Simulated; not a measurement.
Consider the ligand exchange at the Si–O bond: `O[SiH2]OC(O)F` + `CN[SiH2]F` → `CN([SiH2]O)[SiH2]F` + `OC(O)F`.

Gas-phase electronic energies from the program, PBE0-D4/def2-TZVP geometries. CCSD(T)/CBS is the MP2 limit (def2-TZVPP, def2-QZVPP) plus CCSD(T) − MP2 in def2-TZVPP, frozen cores. Functionals use def2-TZVPP. One conformer a species, not always the lowest.

```
             level  ΔE (kJ/mol)
           ωB97M-V         43.2
   CCSD/def2-TZVPP         42.0
SCS-MP2/def2-QZVPP         42.6
     MP2/CBS(def2)         39.7
```

Q: What does CCSD(T)/CBS give? (Best estimate.)

A: the program gave: +40.7 kJ/mol. The listed levels differ from it by 2.5, 1.3, 1.9, -1.0 kJ/mol.

Largest T1 diagnostic among the species: 0.012.

In def2-TZVPP, CCSD(T) changes the Hartree–Fock value by −16.0 kJ/mol (the triples alone add −2.2 kJ/mol) and MP2 changes it by −17.0 kJ/mol. The D4 term adds −6.4 kJ/mol with B3LYP and −3.6 kJ/mol with PBE0; it sums over pairs of atoms, weighted by their polarisabilities, and B3LYP, whose exchange is more repulsive, gets the larger term.

B3LYP here is the variant with VWN-RPA as its local correlation; programs differ in this.

CCSD(T)/CBS has its own doubt, a few kJ/mol and more with outer-core shells, so smaller differences from it don't rank the levels.

Wall-clock times of runs on species here: PBE0-D4/def2-TZVP vibrational analysis (3 runs), 60 s to 3.2 min each. They ran on 2 threads of AMD EPYC 7R13 or Arm Neoverse V1 (where recorded), plus one NVIDIA H100 GPU for one of the runs. Some shared hosts and GPUs; development build.
